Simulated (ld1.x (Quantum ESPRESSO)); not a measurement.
# Cutoff test, hydrogen (H), PAW

* Element: H
* Generator: ld1.x (Quantum ESPRESSO) 7.5
* Type: PAW
* Functional: LDA (PZ)
* Relativity: non-relativistic
* Frozen core: none
* Valence charge: 1
* Reference configuration: 1s1
* Partial waves: 1s (bound): rcut 0.50, rcutus 0.70 bohr; 1s channel at 0.5 Ry: rcut 0.50, rcutus 0.70 bohr; 2p channel at 0.05 Ry: rcut 0.45, rcutus 0.60 bohr; 2p channel at 2.1 Ry: rcut 0.45, rcutus 0.60 bohr
* Local potential: all-electron potential smoothed inside 0.70 bohr (lloc = -2)
* Core correction: none
* Augmentation charge: BESSEL, radius 0.35 bohr

The pseudo-atom Hamiltonian at the reference potential is diagonalised in spherical Bessel functions j_l(qr) that vanish at 20 bohr, with q² up to the cutoff. All-electron valence levels (Ry): 1s -0.4673.

How do the lowest levels (Ry) of each channel move with the cutoff, and are there ghosts?

| cutoff (Ry) | s #1 | s #2 | p #1 | d #1 | f #1 | Σ f·Δε (mRy) |
| --- | --- | --- | --- | --- | --- | --- |
| 8 | -0.4130 | 0.0150 | 0.0306 | 0.0775 | 0.1194 | 54.3 |
| 12 | -0.4344 | 0.0139 | 0.0306 | 0.0775 | 0.1194 | 32.9 |
| 18 | -0.4498 | 0.0132 | 0.0305 | 0.0775 | 0.1194 | 17.5 |
| 25 | -0.4570 | 0.0128 | 0.0305 | 0.0775 | 0.1194 | 10.3 |
| 35 | -0.4628 | 0.0126 | 0.0305 | 0.0775 | 0.1194 | 4.5 |
| 45 | -0.4652 | 0.0124 | 0.0305 | 0.0775 | 0.1194 | 2.1 |
| 55 | -0.4664 | 0.0124 | 0.0305 | 0.0775 | 0.1194 | 0.9 |
| 70 | -0.4670 | 0.0123 | 0.0305 | 0.0775 | 0.1194 | 0.3 |
| 400 | -0.4673 | 0.0123 | 0.0305 | 0.0775 | 0.1194 | 0.0 |

Result: no extra level below or beside the all-electron valence levels (s, p, d, f tested); 10 mRy is reached at 30 Ry and 1 mRy at 55 Ry.

Run time: the calculation behind this needed 0.46 s on one thread (processor not recorded).
